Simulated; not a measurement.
Results of a calculation; reference values are marked as such.
All-electron atom: the plutonium ion Pu59+ in [Ar] 3d10 4s2 4p5.

Code: a radial shooting solver on a logarithmic mesh with Libxc functionals. Model: scalar-relativistic Kohn-Sham, LB94 model potential, spin-polarised, spherical densities, finite nucleus; open shells are filled with parallel spins first (spin-orbit coupling, left out, can overturn this in heavy ions); Fermi nuclear charge, rms radius 5.8948 fm.

Energy parts (hartree):
kinetic: 32215.7232
electron-nucleus: -63167.9726
Hartree: 4586.8022
(The LB94 potential has no energy functional, so no total or exchange-correlation energy is given.)

Orbitals (lengths in bohr, moments of r in powers of bohr):
orbital	occ.	eigenvalue (hartree)	<r>
1s up	1	-4631.349	0.01321
1s down	1	-4631.344	0.01321
2s up	1	-977.0643	0.05534
2s down	1	-977.0296	0.05534
2p up	3	-828.6621	0.05182
2p down	3	-828.6144	0.05182
3s up	1	-338.2519	0.1411
3s down	1	-338.2265	0.1412
3p up	3	-296.8615	0.1449
3p down	3	-296.8419	0.1450
3d up	5	-263.2654	0.1313
3d down	5	-263.2477	0.1313
4s up	1	-162.8984	0.2811
4s down	1	-162.8334	0.2809
4p up	3	-147.5415	0.2945
4p down	2	-147.4578	0.2943
4d up	0	-134.2606	0.2907
4d down	0	-134.1939	0.2904
5s up	0	-96.14175	0.4721
5s down	0	-96.06743	0.4722

The highest occupied level is 4p down at -4012.5 eV. The electron density at the nucleus is 8.044e+06 e/bohr^3 (large components only). Spin moment in Bohr magnetons: 1. Summed over all electrons, <r^2> = 1.088 bohr^2, which gives a Langevin (diamagnetic) susceptibility term of -0.862 x 10^-6 cm^3/mol.

Cost: the run behind this took 0.37 s on one thread (processor not recorded).
